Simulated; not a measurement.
AlH5SeSi (`[AlH2][Se][SiH3]`). Charge 0, multiplicity 1.

```csv
atom,x (Å),y (Å),z (Å)
Al1,-0.5003,0.2863,-1.8221
Se2,-0.8807,1.3405,0.1987
Si3,0.3406,-0.1494,1.4262
H4,0.3908,-1.0216,-1.8293
H5,-1.1517,0.9242,-3.1113
H6,0.2654,0.3054,2.8363
H7,1.7574,-0.1670,0.9857
H8,-0.2215,-1.5183,1.3158
```

(1) List the harmonic frequencies (cm⁻¹, unscaled) at PBE0-D4/def2-TZVP. (Estimate.)

(2) Is this a minimum?

(3) Give the ideal-gas thermochemistry at 298.15 K and 1 bar (rigid rotor, harmonic oscillator; point group Cs, symmetry number 1).

(4) And at 400, 500, 600, 800 and 1000 K?

(5) Rotational constants (cm⁻¹)?

## Answers

(1) Computed: 64, 102, 184, 389, 395, 459, 571, 601, 611, 759, 914, 939, 943, 1932, 1956, 2229, 2239, 2244.

(2) Yes, all 18 modes are real.

(3) Zero-point energy 104.9 kJ/mol; H(298) − E = 124.6 kJ/mol; entropy 344.8 J/(mol·K), of which translation 170.4, rotation 112.5, vibration 61.9; G(298) − E = 21.8 kJ/mol. Modes under 100 cm⁻¹ are hindered rotations or soft bends, so the harmonic entropy is rough.

(4) 
```
T (K)  H − E (kJ/mol)  S (J/mol/K)  G − E (kJ/mol)
  400           135.3        375.6           -14.9
  500           147.1        401.9           -53.8
  600           159.9        425.2           -95.2
  800           187.7        465.1          -184.3
 1000           217.9        498.7          -280.8
```

(5) 0.1802, 0.09038, 0.06149.

Wall-clock times of runs on this molecule (8 atoms): PBE0-D4/def2-TZVP relaxation, 77 s; PBE0-D4/def2-TZVP vibrational analysis, 2.5 min. They ran on 2 threads of Arm Neoverse V1. The hosts were shared, so the times are rough. The program was a development build.
